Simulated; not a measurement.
Someone proposes this structure and relaxes it. Mo(O)F4 (intended: bonds Mo1–O2, Mo1–F3, Mo1–F4, Mo1–F5, Mo1–F6), bond Mo1-F6 stretched by 0.5 A.

```xyz
6

Mo     0.1380     0.0096     0.0535
O      1.2229    -0.6114     1.0709
F     -1.0457     0.6871    -1.0566
F      0.1133     1.6325     0.7850
F      1.0997    -0.2578    -1.4206
F     -1.5281    -1.4599     0.5678
```
Charge 0, spin multiplicity 3.

Question: What does the optimisation end at, by PBE/def2-TZVP with def2 ECPs, unrestricted?

Answer: After 19 energy evaluations the energy has fallen by 74.1 kcal/mol and the intended bonds are there. The end point (Cs): minimum.

Final geometry:
Bonds (Å): Mo1–O2 1.844, Mo1–F3 1.856, Mo1–F4 1.822, Mo1–F5 1.894, Mo1–F6 1.894; angles (°): O2–Mo1–F3 115.3, O2–Mo1–F4 121.2, O2–Mo1–F5 80.1, O2–Mo1–F6 80.1, F3–Mo1–F4 123.5, F3–Mo1–F5 88.6, F3–Mo1–F6 88.6, F4–Mo1–F5 100.4, F4–Mo1–F6 100.4, F5–Mo1–F6 156.6.

At the end point <S²> = 2.00. Spin–orbit coupling is left out, which matters for heavy atoms. The multiplicity was held at 3; other spin states were not compared, and one may lie lower. Bonds are judged by distance (1.2 times the sum of covalent radii, 1.32 for bridging hydrogen, 1.5 where pieces are held stiffly; atoms across a flat four-ring of two O, N, S or halogen bridges, and doubly bridged s-block atoms, are not joined).
